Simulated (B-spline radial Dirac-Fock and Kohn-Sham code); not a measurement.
## Mt 6p1/2: cross section and angular parameters

System: the free meitnerium atom, configuration [Rn] 5f14 6d7 7s2 (predicted ground configuration); threshold 83.85 eV (orbital energy of the model). Level of theory: Dirac-Hartree-Slater photoionisation with a Latter tail; cross sections with all multipoles, angular parameters from the dipole term and its interference with E2; a radial B-spline solver.

For linearly polarised light dσ/dΩ = σ/(4π) [1 + β P₂(cos θ) + (δ + γ cos²θ) sin θ cos φ], with θ from the polarisation vector and φ the angle between the beam and the projection of the electron momentum on the plane normal to the polarisation.

```csv
hν (eV),σ (kb),β,γ,δ
96.7,1940,1.800,-0.059,-0.004
103,1690,1.859,-0.025,-0.003
150,547,1.811,0.275,-0.003
190,274,1.655,0.350,0.000
300,70.8,1.190,0.322,0.017
364,40.0,0.928,0.245,0.028
378,35.9,0.874,0.227,0.030
400,30.5,0.791,0.200,0.034
576,11.3,0.262,0.065,0.051
771,5.63,0.011,0.148,0.046
800,5.21,0.003,0.177,0.044
1000,3.41,0.075,0.425,0.023
1060,3.10,0.127,0.502,0.016
1190,2.60,0.259,0.658,0.003
1650,1.72,0.728,0.988,-0.031
2000,1.39,0.988,1.049,-0.043
3030,0.880,1.398,0.869,-0.048
3200,0.828,1.436,0.824,-0.047
3560,0.732,1.501,0.729,-0.045
4000,0.636,1.560,0.618,-0.043
5060,0.471,1.644,0.391,-0.037
5700,0.400,1.673,0.286,-0.035
7920,0.249,1.716,0.080,-0.029
9251.7,0.196,1.721,0.038,-0.027
12100,?,?,?,?
13600,0.104,1.706,0.123,-0.022
```

Q: Give the values at 12100 eV.

A: σ = 0.127 kb, β = 1.714, γ = 0.068, δ = -0.023.

Values without a named source are computed, but for edge energies of neutral atoms, which are taken from tables.
